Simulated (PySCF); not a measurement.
PySCF input:

```python
from pyscf import gto, scf, dft

mol = gto.M(
    atom='''
    Ga   -0.00000000   -0.00000000   -0.38781025
    F     0.00000000    0.00000000    1.33579087
    ''',
    basis='def2-tzvpd',
    charge=1,
    spin=1,
    symmetry='C2v',
    verbose=4,
)

mf = dft.UKS(mol, xc='tpssh').density_fit(auxbasis='def2-universal-jkfit')
mf.grids.level = 3
mf.conv_tol = 1e-9
mf.max_cycle = 100
mf.max_memory = 1500
mf.kernel()
if not mf.converged:
    mf = mf.newton()
    mf.kernel(mf.make_rdm1())
mf.analyze()
```

**Question.** Predict the final energy.

**Answer.** -2024.39211 Eh (TPSSh/def2-TZVPD).
